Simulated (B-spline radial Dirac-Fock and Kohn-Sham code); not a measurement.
**X-ray scattering factor of Cf⁶⁹⁺**

System: Cf⁶⁹⁺, [Ar] 3d10 4s1.

The computed values come from a radial B-spline solver: configuration-average Dirac-Fock orbitals. f₀ is the Fourier transform of the spherical electron density, S the Waller-Hartree incoherent function, and s = sin θ/λ.

```
s (Å⁻¹)      f₀       S
      0  29.000   0.000
   0.05  28.992   0.008
    0.1  28.967   0.033
   0.15  28.927   0.075
    0.2  28.870   0.132
   0.25  28.797   0.205
    0.3  28.708   0.294
   0.35  28.604   0.397
    0.4  28.485   0.514
   0.45  28.351   0.645
    0.5  28.202   0.789
    0.6  27.862   1.111
    0.7  27.470   1.473
    0.8  27.028   1.871
    0.9  26.541   2.296
      1  26.015   2.744
    1.1  25.452   3.208
    1.2  24.860   3.686
    1.4  23.601   4.665
    1.6  22.276   5.660
    1.8  20.919   6.658
      2  19.560   7.649
    2.5  16.305  10.031
      3  13.441  12.185
    3.5  11.081  14.064
      4   9.234  15.699
      5   6.846  18.404
      6   5.607  20.500
```

f₀ starts at the number of electrons, 29, and has fallen to half at s ≈ 2.82 Å⁻¹. The sum of ⟨r²⟩ over the electrons is 0.4432 bohr².
